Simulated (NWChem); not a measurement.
System: C$_{4}$H$_{10}$As, doublet; SMILES CC(C)(C)[AsH]

Parts of the log:

```
             Northwest Computational Chemistry Package (NWChem) 7.3.0
             --------------------------------------------------------

 CS  symmetry detected

                             Geometry "geometry" -> ""
                             -------------------------

 Output coordinates in angstroms (scale by  1.889725989 to convert to a.u.)

  No.       Tag          Charge          X              Y              Z
 ---- ---------------- ---------- -------------- -------------- --------------
    1 C                    6.0000     0.71145706    -1.31225857     1.26223167
    2 C                    6.0000    -0.00901380    -0.81712318     0.00000000
    3 C                    6.0000     0.71145706    -1.31225857    -1.26223167
    4 C                    6.0000    -1.47289166    -1.28359217     0.00000000
    5 As                  33.0000    -0.02990358     1.21226339     0.00000000
    6 H                    1.0000     0.70685775    -2.42576745     1.28976767
    7 H                    1.0000     0.21656737    -0.95513958     2.18858754
    8 H                    1.0000     1.76934651    -0.98109721     1.28950270
    9 H                    1.0000     0.21656737    -0.95513958    -2.18858754
   10 H                    1.0000     0.70685775    -2.42576745    -1.28976767
   11 H                    1.0000     1.76934651    -0.98109721    -1.28950270
   12 H                    1.0000    -2.01926029    -0.92574067    -0.89693035
   13 H                    1.0000    -2.01926029    -0.92574067     0.89693035
   14 H                    1.0000    -1.52135569    -2.39477816     0.00000000
   15 H                    1.0000     1.51509935     1.31697116     0.00000000

 Effective nuclear repulsion energy (a.u.)     348.4604957138

      Symmetry information
      --------------------

 Group name             Cs
 Group number              2
 Group order               2
 No. of unique centers    10

                                 NWChem DFT Module
                                 -----------------

 Summary of "ao basis" -> "ao basis" (spherical)
 ------------------------------------------------------------------------------
       Tag                 Description            Shells   Functions and Types
 ---------------- ------------------------------  ------  ---------------------
 C                          def2-svp                 6       14   3s2p1d
 As                         def2-svp                12       32   5s4p3d
 H                          def2-svp                 3        5   2s1p

      Symmetry analysis of basis
      --------------------------

        a'         84
        a"         54

            General Information
            -------------------
          SCF calculation type: DFT
          Wavefunction type:  spin polarized.
          No. of atoms     :    15
          No. of electrons :    67
           Alpha electrons :    34
            Beta electrons :    33
          Charge           :     0
          Spin multiplicity:     2
          Use of symmetry is: on ; symmetry adaption is: on
          Maximum number of iterations: 150
          AO basis - number of functions:   138
                     number of shells:    66
          Convergence on energy requested:  1.00D-06
          Convergence on density requested:  1.00D-05
          Convergence on gradient requested:  5.00D-04

              XC Information
              --------------
                      r^2SCAN Method XC Functional
               r^2SCAN metaGGA Exchange Functional  1.000
                     r^2SCAN Correlation Potential  1.000

             Grid Information
             ----------------
          Grid used for XC integration:  xcoarse
          Radial quadrature: Mura-Knowles
          Angular quadrature: Lebedev.
          Tag              B.-S. Rad. Rad. Pts. Rad. Cut. Ang. Pts.
          ---              ---------- --------- --------- ---------
          C                   0.70       21          10.0       194
          As                  1.15       75          10.0       194
          H                   0.35       21          11.0       194
          Grid pruning is: on
          Number of quadrature shells:   264
          Spatial weights used:  Erf1

      Superposition of Atomic Density Guess
      -------------------------------------

 Sum of atomic energies:       -2389.35165896

      Non-variational initial energy
      ------------------------------

 Total energy =   -2392.373291
 1-e energy   =   -4014.405367
 2-e energy   =    1273.571581
 HOMO         =      -0.162708
 LUMO         =       0.053152

[...]

                         DFT ENERGY GRADIENTS

    atom               coordinates                        gradient
                 x          y          z           x          y          z
   1 C       1.344459  -2.479809   2.385272   -0.000975   0.001058  -0.001602
   2 C      -0.017034  -1.544139   0.000000   -0.000107  -0.002745   0.000000
   3 C       1.344459  -2.479809  -2.385272   -0.000975   0.001058   0.001602
   4 C      -2.783362  -2.425637   0.000000    0.001852   0.001117   0.000000
   5 As     -0.056510   2.290846   0.000000   -0.006505   0.004387   0.000000
   6 H       1.335767  -4.584036   2.437307    0.000314  -0.003576   0.000502
   7 H       0.409253  -1.804952   4.135831   -0.001411   0.000848   0.003509
   8 H       3.343580  -1.854005   2.436807    0.003630   0.000839   0.000489
   9 H       0.409253  -1.804952  -4.135831   -0.001411   0.000848  -0.003509
  10 H       1.335767  -4.584036  -2.437307    0.000314  -0.003576  -0.000502
  11 H       3.343580  -1.854005  -2.436807    0.003630   0.000839  -0.000489
  12 H      -3.815849  -1.749396  -1.694953   -0.002138   0.000951  -0.002985
  13 H      -3.815849  -1.749396   1.694953   -0.002138   0.000951   0.002985
  14 H      -2.874945  -4.525475   0.000000   -0.000665  -0.003453   0.000000
  15 H       2.863123   2.488715   0.000000    0.006587   0.000451   0.000000
```

Level: r2SCAN/def2-SVP, spin-unrestricted. Coordinates come from a PBE-D3(BJ)/def2-SVP, spin-unrestricted optimisation. Not confirmed as a minimum by frequencies. No stability test was run on the SCF state.

Which NWChem input produces such a log?

Several could match; the one computed here: the input that was run:
```
start job
memory heap 200 mb stack 900 mb global 1100 mb
geometry units angstroms noautoz
  C      0.716614    -1.307599     1.261232
  C     -0.009516    -0.817953     0.000106
  C      0.712945    -1.307352    -1.263229
  C     -1.469724    -1.295782     0.002174
  As    -0.046173     1.211210     0.000246
  H      0.720678    -2.421112     1.288671
  H      0.220332    -0.954400     2.188346
  H      1.771944    -0.968253     1.286986
  H      0.213929    -0.954025    -2.188825
  H      0.716986    -2.420861    -1.290862
  H      1.768182    -0.967956    -1.292017
  H     -2.020181    -0.942028    -0.893882
  H     -2.017531    -0.942345     0.899977
  H     -1.509553    -2.407311     0.002037
  H      1.497969     1.327919    -0.001261
end
basis spherical
  * library def2-svp
end
dft
  odft
  mult 2
  xc r2scan
  grid xcoarse
  iterations 150
  mulliken
end
task dft gradient
```
